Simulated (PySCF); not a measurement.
**Polarisability and C₆ of At (astatine, neutral)**

[Xe] 4f14 5d10 6s2 6p5, 2P determinant. Computed with PySCF 2.14 in aug-cc-pwCVTZ-PP with ECP60MDF (8s7p6d4f1g, 96 functions), with scalar relativity through the core potential. Coupled (time-dependent) response in atomic units; α is the mean over directions.

```tsv
method	mean α (bohr³)	α xx, yy, zz	C₆ (like pair)	S(−4)
UHF	38.15	34.42, 40.01, 40.01	469.9	277.0
PBE	41.56	37.09, 43.79, 43.79	518.9	359.3
PBE0	39.87	35.74, 41.93, 41.93	494.4	316.9
```

S(−4) is the Cauchy moment in α(ω) = α(0) + S(−4) ω² + …

Reference α: 42 ± 4 bohr³ (recommended; Schwerdtfeger and Nagle, table of static dipole polarizabilities (2023 update)). Published C₆: 351.0 (Gould and Bucko (2016)).

Spin-orbit coupling is absent.

α(iu) at PBE:

| u (hartree) | α(iu) (bohr³) |
| --- | --- |
| 0 | 41.56 |
| 0.0500 | 40.69 |
| 0.100 | 38.35 |
| 0.200 | 31.70 |
| 0.300 | 25.23 |
| 0.500 | 16.22 |
| 0.750 | 10.29 |
| 1.00 | 7.189 |
| 1.50 | 4.246 |
| 2.00 | 2.898 |
| 3.00 | 1.652 |
| 5.00 | 0.7571 |

A single London oscillator, α(iu) = α/(1 + u²/ω²), gives C₆ = (3/4) ω α². Matching the computed C₆ needs ω = 4 × 518.9 / (3 × 41.56²) = 0.401 hartree.

The components differ because the open shell of this determinant is not spherical; for a pure term their mean is the scalar polarisability.

Energies and moments cover only the electrons outside the core potential. Spin-orbit coupling, absent here, splits the open shell strongly.
